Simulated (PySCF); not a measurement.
**[Nd(amd)]2+ at several levels of theory**

Computed with PySCF 2.14.0 (density fitting, no spin-orbit coupling) at the geometry relaxed with TPSS:

```xyz
7
[Nd(amd)]2+ (singlet in the valence; each metal's 4f electrons, 3 of them, lie in its core potential, out of spins and levels)
Nd    0.0000    0.0000   -0.2737
N     1.1327    0.0000    1.6494
N    -1.1327    0.0000    1.6494
C     0.0000    0.0000    2.3797
H     0.0000    0.0000    3.4851
H     2.0327    0.0000    2.1476
H    -2.0327    0.0000    2.1476
```

| level | basis | state | HOMO (eV) | gap (eV) | charge on Nd1 (e) | population of f-type functions on Nd1 (polarisation alone where 4f lies in the core) | dipole about the centre of mass (D) | largest force component (eV/Å) |
| --- | --- | --- | --- | --- | --- | --- | --- | --- |
| TPSS | Nd lcecp-1-SVP with ECP49, N def2-SVP, C def2-SVP, H def2-SVP | singlet | -16.27 | 3.39 | 1.70 | 0.05 | 0.07 | 0.01 |
| B3LYP | the same | singlet | -17.17 | 4.55 | 1.71 | 0.05 | 0.07 | 0.35 |
| PBE | the same | singlet | -16.35 | 3.21 | 1.64 | 0.05 | 0.31 | 0.34 |
| wB97X | the same | singlet | -19.51 | 9.55 | 1.80 | 0.06 | 0.75 | 0.58 |
| TPSS | Nd lcecp-1-TZVP with ECP49, N def2-TZVP, C def2-TZVP, H def2-TZVP | singlet | -16.19 | 3.42 | 1.99 | 0.05 | 0.05 | 0.35 |

In the lcecp rows the 4f levels are missing from HOMO and gap, and the state counts the valence alone.

Charges are Mulliken's, which hang on the basis. The relaxation used the grid (50, 194), these runs (75, 302) or, all-electron (x2c bases, spin-free X2C Hamiltonian), (99, 590).

Problem. What does revPBE with Nd lcecp-1-SVP with ECP49, N def2-SVP, C def2-SVP, H def2-SVP give here?

Solution. state singlet, HOMO (eV) -16.28, gap (eV) 3.21, charge on Nd1 (e) 1.65, population of f-type functions on Nd1 (polarisation alone where 4f lies in the core) 0.05, dipole about the centre of mass (D) 0.24, largest force component (eV/Å) 0.24. Time: 4.9 s on 2 threads of Arm Neoverse V1 (shared host), from an already converged density.

In the first row's basis the gap widens with exact exchange: 3.2 to 3.4 eV for revPBE, PBE, TPSS (none); 4.5 eV for B3LYP (a fixed share); 9.6 eV for wB97X (rising or full at long range).

No frequency check is given that shows the relaxed geometry to be a minimum. An lcecp potential fixes the number of 4f electrons, so in runs with it no electron can move into or out of that shell.
